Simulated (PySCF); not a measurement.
Method: B3LYP-D3(BJ)/def2-TZVP // PBE0-D3(BJ)/def2-SVP in PySCF 2.14.0. All species are isolated molecules in the gas phase. One relaxed conformer stands for a flexible species; it need not be the lowest. B3LYP has the VWN-RPA correlation part, as in Gaussian. Excitations are Tamm–Dancoff values on a coarser integration grid. The basis has no diffuse functions, so Rydberg states are missing or too high.

Reference species (SMILES): `COc1cc2sc([SiH3])cc2s1` (C–O–C–S torsion 0°) (neutral, multiplicity 1).

```json
{
 "T1 excitation (TDA)": "3.00 eV",
 "HOMO–LUMO gap": "4.63 eV",
 "LUMO": "-1.00 eV"
}
```

Changed species: `COc1csc2cc([SiH3])sc12` (C–O–C–C torsion 0°).

Q: What does the change do to the T1 excitation (TDA), HOMO–LUMO gap and LUMO?

A: the T1 excitation (TDA) increases by 0.09 eV, to 3.09 eV; the HOMO–LUMO gap stays essentially unchanged; the LUMO decreases by 0.24 eV, to -1.24 eV.
